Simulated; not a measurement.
Geometry optimisation, RHF/def2-SVPD.

Input file:

```yaml
crystal:
  periodic: [false, false, false]
  atoms:
    - { symbol: Ge, position_ang: [-0.841609, -0.11925, 0.444655] }
    - { symbol: H, position_ang: [1.611583, -0.10959, 1.705237] }
    - { symbol: Cl, position_ang: [2.550117, 0.166311, 0.815805] }
    - { symbol: O, position_ang: [-1.242282, 1.332606, -0.454997] }
    - { symbol: H, position_ang: [-1.405941, 1.256914, -1.384478] }
    - { symbol: F, position_ang: [-0.997368, -1.23999, -0.900422] }
basis:
  gaussian: { orbitals: def2-SVPD }
hamiltonian:
  xc: hf
relax:
  f_tol: 0.03
  max_steps: 50
```

Command:

```bash
$ dft run input.yaml --threads 2 --pin off --max-ram 3072MiB --backend cpu --events-out ev --progress --plain --runs-dir out
```

Q: Where does it end, and by what steps?

A: It did not converge within its limit. The force dipped under the threshold on the way, but the program's further checks kept it going. After 49 steps the energy has fallen by 0.305 eV; F6 moved furthest, 1.36 Å.

```csv
step,energy less start (eV),largest force component (eV/Å),accepted
0,0.0000,1.228,yes
2,-0.1110,0.931,yes
4,-0.1593,0.104,yes
6,-0.1651,0.581,yes
8,-0.1769,0.023,yes
10,-0.1777,0.159,yes
12,-0.1781,0.403,no
14,-0.1800,0.375,yes
16,-0.1850,0.192,yes
18,-0.1864,0.173,yes
20,-0.1882,0.038,yes
22,-0.1887,0.036,yes
24,-0.1890,0.061,yes
26,-0.1891,0.031,yes
28,-0.1895,0.052,yes
30,-0.1898,0.117,yes
32,-0.1902,0.168,yes
34,-0.1919,0.139,yes
36,-0.1771,1.192,no
38,-0.1987,0.363,yes
40,-0.2078,0.079,yes
42,-0.2176,0.311,yes
44,-0.2261,0.376,yes
46,-0.2423,0.685,yes
48,-0.2886,0.305,yes
49,-0.3046,0.093,yes
```

```xyz
6
Properties=species:S:1:pos:R:3
Ge -1.621 -0.648 0.121
H 1.469 0.614 1.003
Cl 2.577 0.287 1.567
O -0.428 0.658 -0.010
H -0.297 1.041 -0.867
F -2.025 -0.664 -1.589
```

Time of the run: 2.1 min on 2 threads of Arm Neoverse V1, with other jobs on the host, peak memory 0.3 GiB.
